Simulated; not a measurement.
The gradient vanishes at this geometry of hydronium.

```xyz
4

O      0.1196    -0.0908    -0.1470
H     -0.5586    -0.7518     0.1097
H     -0.2769     0.7056    -0.5611
H      0.7160     0.1370     0.5983
```
Charge +1, spin multiplicity 1.

Question: Is this stationary point a minimum or a saddle point for frozen-core CCSD(T)/def2-TZVP, restricted? Give the evidence from the Hessian.

Answer: Minimum. Vibrational wavenumbers (cm⁻¹): 870, 1689, 1689, 3581, 3680, 3680.
